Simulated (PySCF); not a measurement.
Intended: GaO (SMILES [O]=[Ga]), doublet, at a GFN2-xTB geometry (such geometries of metal compounds can be far from the true shape), PySCF with PBE/6-31G.

Here is a job for PySCF.
```python
from pyscf import gto, scf, dft

mol = gto.M(
    atom='''
Ga   -0.00000000   -0.00000000   -0.33770068
O     0.00000000    0.00000000    1.30859012
''',
    basis='6-31g',
    spin=1,
    verbose=3,
)

mf = dft.UKS(mol)
mf.xc = 'pbe,lyp'
mf.kernel()
```

Output, abridged:

```
converged SCF energy = -1999.33437564773  <S^2> = 0.75280702  2S+1 = 2.0028051
```

### Question
What went wrong, and how is it mended?

### Answer
The correlation part of another functional was typed. The run ends without an error, but with the wrong result: -1999.33438 Eh against -1999.29637 Eh for the correct input (-23.85 kcal/mol). Signs: functional in use pbe,lyp in place of pbe. Mend: 'pbe'.
```diff
 mf = dft.UKS(mol)
-mf.xc = 'pbe,lyp'
+mf.xc = 'pbe'
 mf.kernel()
```
